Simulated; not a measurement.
Results of a calculation; reference values are marked as such.
Q: All-electron atom: the radon ion Rn26+ in [Kr] 4d10 4f14. Level of theory: scalar-relativistic Kohn-Sham, LDA (Slater exchange, VWN5 correlation), spin-polarised, spherical densities, finite nucleus; Fermi nuclear charge, rms radius 5.6915 fm (a radial shooting solver on a logarithmic mesh with Libxc functionals). Some entries of the table are withheld. Estimate them.

| orbital | occ. | eigenvalue (eV) | r(max) (bohr) |
|---|---|---|---|
| 1s | 2 | -99196.11 | 0.009135 |
| 2s | 2 | -18641.48 | 0.05345 |
| 2p | 6 | -15929.29 | (1) |
| 3s | 2 | (2) | 0.1508 |
| 3p | 6 | -4317.046 | 0.1518 |
| 3d | 10 | -3580.435 | 0.1236 |
| 4s | 2 | -1714.249 | (3) |
| 4p | 6 | -1460.023 | (4) |
| 4d | 10 | -1180.829 | 0.3588 |
| 4f | 14 | -876.7172 | (5) |

A: 
(1) 2p r(max) (bohr): 0.04490
(2) 3s eigenvalue (eV): -5084.892
(3) 4s r(max) (bohr): 0.3363
(4) 4p r(max) (bohr): 0.3558
(5) 4f r(max) (bohr): 0.3140

The calculation behind this took 0.21 s of wall time on one thread (processor not recorded).
